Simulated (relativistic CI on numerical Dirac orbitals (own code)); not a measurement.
**Mc69+: computed level list**

These numbers are calculated, not measured: Dirac-Coulomb-Breit CI, orbitals from a KLI potential per configuration, model QED (radiative potential, 1s self-energy scaled to tabulated hydrogen-like ionisation energies up to Z = 110 and extrapolated), unscaled Slater integrals (own radial code, finite nucleus).

CI space (outside the closed core [Ar] 3d10): 4s²4p⁶4d¹⁰, 4s²4p⁶4d⁹4f, 4s²4p⁵4d¹⁰4f, 4s4p⁶4d¹⁰4f, 4s²4p⁶4d⁹5s, 4s²4p⁶4d⁹5p, 4s²4p⁶4d⁹5d, 4s²4p⁵4d¹⁰5s, 4p⁶4d¹⁰4f², 4p⁶4d⁹4f³, 4p⁵4d¹⁰4f³, 4p⁶4d⁹4f²5s, 4p⁶4d⁹4f²5p, 4p⁶4d⁹4f²5d. Double excitations out of closed p, d and f shells are left out; levels of such configurations are missing from the list, as are those of other unlisted configurations, and high levels can miss mixing partners. These lack a partner that the ground configuration has and come out too high: 4s²4p⁵4d¹⁰5s.

| No. | Configuration | Term | J | E (10³ cm⁻¹) | % | jj configuration (%) |
| --- | --- | --- | --- | --- | --- | --- |
| 1 | 4s²4p⁶4d¹⁰ | ¹S | 0 | 0.0 | 100 | closed (100) |
| 2 | 4s²4p⁶4d⁹4f | ³P° | 0 | 3152.7 | 100 | 4d5/2^5 4f5/2 (100) |
| 3 | 4s²4p⁶4d⁹4f | ³P° | 1 | 3213.1 | 65 | 4d5/2^5 4f5/2 (97) |
| 4 | 4s²4p⁶4d⁹4f | ³H° | 5 | 3255.6 | 53 | 4d5/2^5 4f5/2 (100) |
| 5 | 4s²4p⁶4d⁹4f | ³D° | 2 | 3274.2 | 52 | 4d5/2^5 4f5/2 (100) |
| 6 | 4s²4p⁶4d⁹4f | ³F° | 3 | 3315.0 | 54 | 4d5/2^5 4f5/2 (99) |
| 7 | 4s²4p⁶4d⁹4f | ³G° | 4 | 3322.4 | 51 | 4d5/2^5 4f5/2 (100) |
| 8 | 4s²4p⁶4d⁹4f | ³H° | 6 | 3664.1 | 100 | 4d5/2^5 4f7/2 (100) |
| 9 | 4s²4p⁶4d⁹4f | ¹D° | 2 | 3683.3 | 51 | 4d5/2^5 4f7/2 (99) |
| 10 | 4s²4p⁶4d⁹4f | ³F° | 4 | 3744.2 | 66 | 4d5/2^5 4f7/2 (100) |
| 11 | 4s²4p⁶4d⁹4f | ³G° | 5 | 3769.9 | 82 | 4d5/2^5 4f7/2 (100) |
| 12 | 4s²4p⁶4d⁹4f | ³D° | 3 | 3780.1 | 48 | 4d5/2^5 4f7/2 (99) |
| 13 | 4s²4p⁶4d⁹4f | ³D° | 1 | 3955.3 | 46 | 4d5/2^5 4f7/2 (85) |
| 14 | 4s²4p⁶4d⁹4f | ³H° | 4 | 4617.8 | 83 | 4d3/2^3 4d5/2^6 4f5/2 (100) |
| 15 | 4s²4p⁶4d⁹4f | ³F° | 2 | 4654.7 | 52 | 4d3/2^3 4d5/2^6 4f5/2 (100) |
| 16 | 4s²4p⁶4d⁹4f | ³G° | 3 | 4732.0 | 69 | 4d3/2^3 4d5/2^6 4f5/2 (100) |
| 17 | 4s²4p⁶4d⁹4f | ³P° | 2 | 5031.4 | 48 | 4d3/2^3 4d5/2^6 4f7/2 (99) |
| 18 | 4s²4p⁶4d⁹4f | ¹P° | 1 | 5059.8 | 74 | 4d3/2^3 4d5/2^6 4f5/2 (88) |
| 19 | 4s²4p⁶4d⁹4f | ³H° | 5 | 5079.1 | 46 | 4d3/2^3 4d5/2^6 4f7/2 (100) |
| 20 | 4s²4p⁶4d⁹4f | ³F° | 3 | 5125.8 | 42 | 4d3/2^3 4d5/2^6 4f7/2 (100) |
| 21 | 4s²4p⁶4d⁹4f | ³G° | 4 | 5142.0 | 47 | 4d3/2^3 4d5/2^6 4f7/2 (100) |
| 22 | 4s²4p⁵4d¹⁰4f | ³D | 1 | 7640.1 | 100 | 4p3/2^3 4f5/2 (100) |
| 23 | 4s²4p⁵4d¹⁰4f | ³G | 4 | 7707.8 | 54 | 4p3/2^3 4f5/2 (100) |
| 24 | 4s²4p⁵4d¹⁰4f | ³D | 2 | 7724.8 | 52 | 4p3/2^3 4f5/2 (98) |
| 25 | 4s²4p⁵4d¹⁰4f | ³F | 3 | 7758.4 | 51 | 4p3/2^3 4f5/2 (100) |
| 26 | 4s²4p⁵4d¹⁰4f | ³G | 5 | 8113.9 | 100 | 4p3/2^3 4f7/2 (100) |
| 27 | 4s²4p⁵4d¹⁰4f | ¹F | 3 | 8165.3 | 44 | 4p3/2^3 4f7/2 (100) |
| 28 | 4s²4p⁵4d¹⁰4f | ³F | 4 | 8213.9 | 71 | 4p3/2^3 4f7/2 (100) |
| 29 | 4s²4p⁵4d¹⁰4f | ¹D | 2 | 8223.2 | 62 | 4p3/2^3 4f7/2 (98) |
| 30 | 4s²4p⁶4d⁹5s | ³D | 3 | 10443.8 | 100 | 4d5/2^5 5s (100) |
| 31 | 4s²4p⁶4d⁹5s | ¹D | 2 | 10465.2 | 59 | 4d5/2^5 5s (100) |
| 32 | 4s²4p⁶4d⁹5p | ³P° | 2 | 11397.2 | 49 | 4d5/2^5 5p1/2 (100) |
| 33 | 4s²4p⁶4d⁹5p | ³F° | 3 | 11410.4 | 45 | 4d5/2^5 5p1/2 (100) |
| 34 | 4s²4p⁶4d⁹5s | ³D | 1 | 11831.3 | 100 | 4d3/2^3 4d5/2^6 5s (100) |
| 35 | 4s²4p⁶4d⁹5s | ³D | 2 | 11843.7 | 59 | 4d3/2^3 4d5/2^6 5s (100) |
| 36 | 4s²4p⁶4d⁹5p | ³F° | 2 | 12786.2 | 75 | 4d3/2^3 4d5/2^6 5p1/2 (100) |
| 37 | 4s²4p⁶4d⁹5p | ³D° | 1 | 12821.7 | 50 | 4d3/2^3 4d5/2^6 5p1/2 (100) |
| 38 | 4s²4p⁵4d¹⁰5s | ³P° | 2 | 14801.1 | 59 | 4p3/2^3 5s (59) |
| 39 | 4s²4p⁵4d¹⁰5s | ¹P° | 1 | 14804.9 | 34 | 4p3/2^3 5s (52) |
| 40 | 4s²4p⁶4d⁹5p | ³F° | 4 | 14892.2 | 100 | 4d5/2^5 5p3/2 (100) |
| 41 | 4s²4p⁶4d⁹5p | ³D° | 3 | 14937.6 | 71 | 4d5/2^5 5p3/2 (100) |
| 42 | 4s²4p⁵4d¹⁰5s | ³P° | 2 | 14986.1 | 41 | 4d5/2^5 5p3/2 (59) |
| 43 | 4s²4p⁵4d¹⁰5s | ¹P° | 1 | 15021.2 | 32 | 4d5/2^5 5p3/2 (52) |
| 44 | 4s²4p⁵4d¹⁰4f | ³G | 3 | 15941.3 | 73 | 4p1/2 4p3/2^4 4f5/2 (100) |
| 45 | 4s²4p⁵4d¹⁰4f | ³F | 2 | 16044.7 | 44 | 4p1/2 4p3/2^4 4f5/2 (100) |

Energies count from the lowest computed level; ° marks odd parity. Filled j subshells are mostly left out of the jj labels.

The mean weight of the leading LS term, summed over parents, in these 45 levels is 63 %, and that of the leading jj configuration (from the same eigenvectors) 95 %, so jj coupling describes them better and the LS labels are nominal.

At this charge energies of transitions that change n are usually good to better than 1 %, and those within a shell (Δn = 0) to a few per cent.

LS names give the leading component of a level, which can be under half, so a name can repeat, a term be missing and a line seem to break the LS rules.

Timing: the calculation behind this took 1.4 s on one thread of Intel Xeon 6975P-C (Granite Rapids). The host was shared with other jobs, which can slow a run.
